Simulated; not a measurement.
Someone proposes this structure and relaxes it. Boroxine (intended: SMILES B1OBOBO1), every atom displaced at random, sigma 0.30 A.

```xyz
9

B     -0.9112     1.2939     0.1535
O     -1.2279    -0.5453     0.0783
B     -0.1131    -1.6473     0.2826
O      0.4275    -0.8037    -0.0634
B      1.3822    -0.4356    -0.2874
O      0.3888     1.0707     0.0724
H     -1.5826     2.8124     0.3168
H     -1.1391    -2.3706    -0.2711
H      2.7755     0.6255    -0.2816
```
Charge 0, spin multiplicity 1.

The numbers are results of PBE0/def2-TZVP, restricted as run, not measurements.

After 10 energy evaluations the energy has fallen by 566.1 kcal/mol and the intended bonds are there. Against the start: No longer counted as bonds: B3–B5 (2.01 → 2.38 Å). Newly counted as bonds: B1–O2 (1.87 → 1.37 Å), B1–H7 (1.67 → 1.19 Å), B5–O6 (1.84 → 1.37 Å), B5–H9 (1.75 → 1.19 Å). The end point (D3h): minimum.

Final geometry:
```xyz
9

B     -0.8060     1.0973     0.1845
O     -1.3510    -0.1614     0.1590
B     -0.5492    -1.2592    -0.0257
O      0.8032    -1.0937    -0.1855
B      1.3552     0.1619    -0.1587
O      0.5474     1.2553     0.0255
H     -1.5042     2.0482     0.3436
H     -1.0247    -2.3502    -0.0475
H      2.5294     0.3019    -0.2951
```

Bonds are judged by distance (1.2 times the sum of covalent radii, 1.32 for bridging hydrogen, 1.5 where pieces are held stiffly; atoms across a flat four-ring of two O, N, S or halogen bridges, and doubly bridged s-block atoms, are not joined).
